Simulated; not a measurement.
Results of a calculation; reference values are marked as such.
Q: The table gives one normalised radial function P(r) = r R(r) of Fr2+ in [Hg] 6p5 (r in bohr). Level of theory: scalar-relativistic Kohn-Sham, Slater X-alpha with alpha = 0.608, spin-polarised, spherical densities, finite nucleus; open shells are filled with parallel spins first (spin-orbit coupling, left out, can overturn this in heavy ions); Fermi nuclear charge, rms radius 5.6951 fm (a radial shooting solver on a logarithmic mesh with Libxc functionals).

r           P
0.001214   0.0566
0.0019     0.0743
0.002973   0.0930
0.004654   0.1073
0.007284   0.1057
0.0114     0.0710
0.01784   -0.0113
0.02793   -0.1212
0.04371   -0.1614
0.06842   -0.0054
0.1071     0.2231
0.1676     0.0576
0.2623    -0.3243
0.4106     0.0619
0.6427     0.4776
1.006     -0.3064
1.562     -0.9074
2.445     -0.5149
3.826     -0.0914
5.989     -0.0036

Which n and l does it have? It may be an empty orbital.

A: n = 6, l = 0: the number of nodes gives n - l - 1 = 5, the rise at small r (about r^(l+1), flatter next to the nucleus through relativity) gives l, and the extent must fit the shell. The curve is that of 6s up; the table hardly tells the two spins apart. 6s up: eigenvalue -41.927 eV, 5 radial nodes at r = 0.0170, 0.0691, 0.178, 0.395, 0.882 bohr, <r> = 1.75 bohr, 90 % of the charge inside 2.50 bohr.

The calculation behind this took 0.61 s of wall time on one thread (processor not recorded).
